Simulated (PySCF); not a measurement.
Vertical excitations of a molecule C₂H₄N₂OSi from TDDFT-M06-2X/def2-SVPD (PySCF 2.14.0), as energy in eV (oscillator strength): 3.47 (0.001), 3.57 (0.000), 5.76 (0.026), 6.84 (0.008), 6.98 (0.029), 7.11 (0.002), 7.27 (0.002), 7.46 (0.005), 7.68 (0.031), 7.86 (0.027). Lowest triplet (TDA): 3.06 eV. Geometry: B3LYP-D3(BJ)/def2-SVP. One conformer was computed; it need not be the lowest.

Question: Which structure fits?
A) O[Si@H]1C=NC=N1
B) N#C/N=C\[SiH2]O
C) O[SiH]1N=CC=N1
D) N#C/C=N/[SiH2]O

Answer: C, O[SiH]1N=CC=N1
